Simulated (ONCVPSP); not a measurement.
# Pseudopotential generation for Re (Z = 75): ONCV, LDA (Perdew-Wang 92), scalar-relativistic.

```json
{
 "Element": "rhenium",
 "Generator": "ONCVPSP 4.0.1",
 "Type": "optimised norm-conserving Vanderbilt (ONCV)",
 "Functional": "LDA (Perdew-Wang 92)",
 "Relativity": "scalar-relativistic",
 "Frozen core": "[Kr] 4d10 4f14 5s2",
 "Valence charge": "13",
 "Reference configuration": "5p6 5d5 6s2",
 "Partial waves": "6s: rc 2.35 bohr, ncon 4, nbas 9, qcut 2.6 1/bohr, 1 projector; 5p: rc 1.75 bohr, ncon 3, nbas 8, qcut 6.8 1/bohr, 2 projectors, debl 1.9 Ha; 5d: rc 1.75 bohr, ncon 4, nbas 9, qcut 10.2 1/bohr, local; f scattering state at 0.22 Ha: rc 2.50 bohr, ncon 4, nbas 8, qcut 4.2 1/bohr, 2 projectors, debl 3.1 Ha",
 "Local potential": "the d channel",
 "Core correction": "Teter function, fcfact 4.5, rcfact 1.3"
}
```

All-electron outer shells of the reference configuration (LDA (PZ), scalar-relativistic, ld1.x):

| shell | level (eV) | outermost node (bohr) | outermost maximum (bohr) |
| --- | --- | --- | --- |
| 5p | -47.21 | 0.56 | 1.06 |
| 4f | -42.60 | – | 0.41 |
| 6s | -6.16 | 1.24 | 2.54 |
| 5d | -5.57 | 0.62 | 1.43 |

What the tests gave:

| Item | Value |
| --- | --- |
| Cutoffs needed | 15 Ha and 19 Ha (the cutoffs (Ha) at which the residual kinetic energy of the hardest occupied pseudo-wave falls to 1 and 0.1 mHa per electron) The cutoffs count occupied waves only; projector 2 of the f channel, the hardest unoccupied one, needs 48 Ha at the loose tolerance. |
| Ghost test | ghosts flagged at negative energy: s at -55.8 eV; GHOST(+) flagged for f at 274.4 eV; a true bound ghost makes a file unfit for plane-wave use |
| Configuration tests | 3 of 4 tests not solved or not reliable |
| rms error of d²Exc/dni dnj | 5.70 mHa without and 1.55 mHa with the model core |

Generation and tests took about 3.8 s on one core of a shared server CPU.
